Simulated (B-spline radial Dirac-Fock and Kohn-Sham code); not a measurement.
Model: Dirac-Fock (average of configuration) total-energy differences with a finite nucleus, the Breit interaction including its frequency dependence, and self-energy and vacuum-polarisation corrections. Program: a radial B-spline solver. Free neutral atoms.

**Question.** Order these X-ray lines by photon energy, lowest first.
A. Dy Kβ2''
B. Er Kβ3
C. Sm Kβ2'
D. Tb Kβ2''
E. At Kβ2'
F. Tb Kβ3

**Answer.** C (46574.7 eV), F (50226.6 eV), D (51668.2 eV), A (53445.7 eV), B (55474.3 eV), E (94960.8 eV).

Values without a named source are computed, but for edge energies of neutral atoms, which are taken from tables.
